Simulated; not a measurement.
Reaction (cleavage of the Si–Si bond): `O[SiH](Cl)[SiH2][SiH3]` + `NC(Cl)=[Se]` → `[SiH3]NC(Cl)=[Se]` + `O[SiH]([SiH3])Cl`

Program: an electronic-structure code. Geometries: PBE0-D4/def2-TZVP. ΔE: electronic, gas phase. CBS: MP2 limit from def2 TZ/QZ plus the TZ coupled-cluster correction, frozen cores. DFT in def2-TZVPP. For Se outer-core shells are correlated without core-valence functions, which leaves a few kJ/mol of doubt a bond. Scalar relativity is left out up to krypton. One conformer a species, not always the lowest.

`O[SiH](Cl)[SiH2][SiH3]`:

```xyz
12

O     1.643   -0.757   -2.459
Si    0.409   -0.854   -1.385
Cl   -1.361   -0.224   -2.252
Si    0.681    0.479    0.520
Si   -1.272    0.431    1.806
H     1.907    0.112   -2.769
H     0.265   -2.297   -1.093
H     1.847   -0.007    1.311
H     0.969    1.872    0.073
H    -1.071    1.154    3.090
H    -1.635   -0.980    2.104
H    -2.382    1.070    1.054
```

`NC(Cl)=[Se]`:

```xyz
6

N    -0.137   -0.380    0.663
C     0.139    0.274   -0.463
Cl   -1.287    0.490   -1.432
Se    1.742    0.866   -0.951
H    -1.071   -0.688    0.877
H     0.615   -0.563    1.305
```

`[SiH3]NC(Cl)=[Se]`:

Cartesian coordinates in Å:
```
Si -0.172 1.134 0.656
N 0.123 -0.568 0.280
C 0.161 -1.157 -0.923
Cl -0.130 -0.007 -2.199
Se 0.462 -2.877 -1.247
H 0.874 1.994 0.061
H -0.088 1.156 2.136
H -1.519 1.548 0.203
H 0.290 -1.224 1.032
```

`O[SiH]([SiH3])Cl`:

Z-matrix (Å, degrees):
```
Si
Si 1 2.335
Cl 1 2.068 2 108.6
O 1 1.639 2 107.4 3 -119.7
H 1 1.486 2 114.5 3 116.6
H 2 1.487 1 110.4 3 -179.5
H 2 1.485 1 109.5 3 59.7
H 2 1.487 1 108.6 3 -59.9
H 4 0.959 1 118.4 2 180.0
```

**Question.** Is it downhill or uphill in electronic energy at CCSD(T)/CBS, and by how much? (An estimate is asked.)

**Answer.** Computed: Downhill: ΔE = -39.6 kJ/mol.

**Question.** What do these levels give: BHLYP-D4, PBE, r2SCAN, CAM-B3LYP, CCSD/def2-SVP, MP2/def2-TZVPP? (An estimate is asked.)

**Answer.** Computed: BHLYP-D4 -41.5, PBE -17.0, r2SCAN -28.4, CAM-B3LYP -40.1, CCSD/def2-SVP -38.1, MP2/def2-TZVPP -48.7 kJ/mol.

**Question.** What do rigid-rotor, harmonic-oscillator terms from PBE0-D4/def2-TZVP frequencies (298.15 K, 1 bar) make of the CCSD(T)/CBS value? (Best estimate.)

**Answer.** Computed: ΔZPE = -4.9 kJ/mol, ΔH = -45.8 kJ/mol, ΔS = -16 J/(mol·K), ΔG = -41.1 kJ/mol. Modes under 50 cm⁻¹ make the entropy rough.

Largest T1 diagnostic among the species: 0.016.

From BLYP to BHLYP (50 % exact exchange), in def2-TZVPP and without D4, ΔE moves by −10.0 kJ/mol. Leaving LDA and LC-ωPBE aside and taking each functional with its dispersion term where it has one, the values, not all of them listed here, spread over 23.9 kJ/mol, from BHLYP-D4 to PBE-D4. LDA lies −3.8 kJ/mol from PBE without D4.

Wall-clock times of runs on species here (6 to 12 atoms): LC-wPBE/def2-TZVPP single point (3 runs), 2.1 to 3.1 s each; PBE-D4/def2-TZVPP single point (4 runs), 1.9 to 4.1 s each; CCSD(T)/def2-SVP single point (4 runs), 3 to 8 s each; PBE0-D4/def2-TZVPP single point (4 runs), 2.6 to 6 s each; CCSD(T)/def2-TZVPP single point (4 runs), 62 s to 4.8 min each; PBE0-D4/def2-TZVP vibrational analysis (4 runs), 84 s to 3.2 min each. They ran on 2 to 4 threads of various AMD EPYC, Arm Neoverse and Intel Xeon processors (where recorded). Some hosts were shared, and the program was a development build.
